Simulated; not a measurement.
Harmonic frequencies (cm⁻¹) at PBE0-D4/def2-TZVP from the program: 237, 354, 358, 472, 571, 574, 764, 1006, 1141, 1256, 1362, 3802.

Each molecule was computed in one conformer, which needn't be the lowest.

Q: Which molecule is it?
A. `[GaH2][CH]1BO1`
B. `OC(=S)[TeH]`
C. `SCBCl`
D. `OC(F)(F)Cl`

A: D.

Wall times of runs on species here: PBE0-D4/def2-TZVP vibrational analysis (4 runs), 90 s to 2.8 min each. They ran on 2 threads of various Arm Neoverse and Intel Xeon processors. Shared hosts; development build.
